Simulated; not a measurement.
Reactions of C2H5F3Si (`C[SiH2]C(F)(F)F`).

Program: an electronic-structure code. Geometries: PBE0-D4/def2-TZVP. ΔE: electronic, gas phase. CCSD(T)/CBS is the MP2 limit (def2-TZVPP, def2-QZVPP) plus CCSD(T) − MP2 in def2-TZVPP, frozen cores. This one scheme is used for every species. DFT in def2-TZVPP. B3LYP here is the variant with VWN-RPA as its local correlation; programs differ in this. No spin–orbit coupling; open shells (•) take unrestricted orbitals. One conformer a species, not always the lowest.

```
                                                     reaction  B3LYP-D4 (kJ/mol)  PBE0-D4 (kJ/mol)  B2PLYP (kJ/mol)  CCSD(T)/CBS(def2) (kJ/mol)
              `C[SiH2]C(F)(F)F` + NH₃ → `C[SiH2]N` + `FC(F)F`                -68               -68              -74                         -71
                 `C[SiH2]C(F)(F)F` → `F[C](F)F`• + `C[SiH2]`•                359               356              359                         384
            `C[SiH2]C(F)(F)F` + H₂O → `C[SiH2]C(O)(F)F` + H–F                 -6                -7               -6                          -9
                     `C[SiH2]C(F)(F)F` → `C[SiH2]F` + `F[C]F`                 89               116               80                          83
              `C[SiH2]C(F)(F)F` + H₂O → `C[SiH2]O` + `FC(F)F`               -114              -111             -122                        -114
  `C[SiH2]C(F)(F)F` + `CC(=O)O` → `C[SiH2]OC(C)=O` + `FC(F)F`               -110              -105             -115                        -114
            `C[SiH2]C(F)(F)F` + H–F → `FC(F)(F)F` + `C[SiH3]`                  7                 0                1                          13
                   `C[SiH2]C(F)(F)F` → `CC(F)(F)F` + `[SiH2]`                219               231              216                         219
  `C[SiH2]C(F)(F)F` + `OB(O)S` → `OB(O)SC(F)(F)F` + `C[SiH3]`                 32                29               33                          33
`C[SiH2]C(F)(F)F` + `O[SiH2]F` → `C[SiH2]O[SiH2]F` + `FC(F)F`               -138              -131             -141                        -138
```

Largest T1 diagnostic: 0.017, for `F[C]F`.

Wall-clock times of runs on species here (2 to 14 atoms): PBE0-D4/def2-TZVPP single point (22 runs), 0.15 to 7.5 s each on 2 to 4 threads, plus one NVIDIA H100 GPU for 2 of the runs; CCSD(T)/def2-QZVPP single point (7 runs), 0.75 to 44 s each on 2 to 4 threads, plus one NVIDIA H100 GPU for 2 of the runs; PBE0-D4/def2-TZVP relaxation (22 runs), 0.76 s to 4 min each on 2 to 4 threads, plus one NVIDIA H100 GPU for 2 of the runs; PBE0-D4/def2-TZVP vibrational analysis (19 runs), 0.8 s to 4.7 min each on 2 to 4 threads. They ran on various AMD EPYC, Arm Neoverse and Intel Xeon processors (where recorded). Some hosts and some GPUs were shared, so the times are rough. The program was a development build.
